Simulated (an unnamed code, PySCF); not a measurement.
Energy difference R1 + R2 → P1, each structure at its B3LYP-D3(BJ)/def2-TZVP stationary point, reached from a drawn start (curvature not checked).
R1, H2O (SMILES O) (charge 0, multiplicity 1):
```xyz
3

O      0.0000     0.0000     0.3896
H      0.0000     0.7650    -0.1949
H      0.0000    -0.7650    -0.1949
```
P1, Ge2H8O2 (SMILES O.[GeH3][O][GeH3]) (charge 0, multiplicity 1):
```xyz
12

O     -0.0905     0.3161    -0.1077
Ge    -1.5478     0.0272     0.9018
H     -1.2408    -1.1040     1.8989
H     -2.6508    -0.3576    -0.0893
H     -1.8750     1.3335     1.6503
Ge     1.5283     0.8534     0.4548
H      1.3646     2.2244     1.1378
H      2.3824     0.9426    -0.8138
H      2.0743    -0.1846     1.4515
O      0.1251    -1.7153    -2.0743
H      0.0363    -0.9611    -1.4665
H     -0.1058    -1.3747    -2.9434
```
R2, Ge2H6O (SMILES [GeH3][O][GeH3]) (charge 0, multiplicity 1):
```
atom    x (Å)    y (Å)    z (Å)
----  -------  -------  -------
O      0.3660  -0.7397   0.0000
Ge    -1.4171  -0.7549   0.0000
H     -1.8145  -2.2373   0.0000
H     -1.9321  -0.0343  -1.2626
H     -1.9321  -0.0343   1.2626
Ge     1.4593   0.6697   0.0000
H      0.6209   1.9661   0.0000
H      2.3248   0.5823  -1.2683
H      2.3248   0.5823   1.2683
```

P less R. No zero-point or thermal terms; no spin–orbit coupling. One arrangement of each flexible species, with no search for the lowest. No counterpoise correction.

Programs: unnamed code; PySCF for the D3/D4 terms. Each number belongs to the level named beside it.

**Question.** What reaction energy does B97M-V/def2-TZVPPD give?

**Answer.** -5.3 kcal/mol

**Question.** Give the reaction energy at the level B3LYP-D4/def2-TZVPPD.

**Answer.** -6.2 kcal/mol

**Question.** What reaction energy does r2SCAN/def2-TZVPPD give?

**Answer.** -5.7 kcal/mol
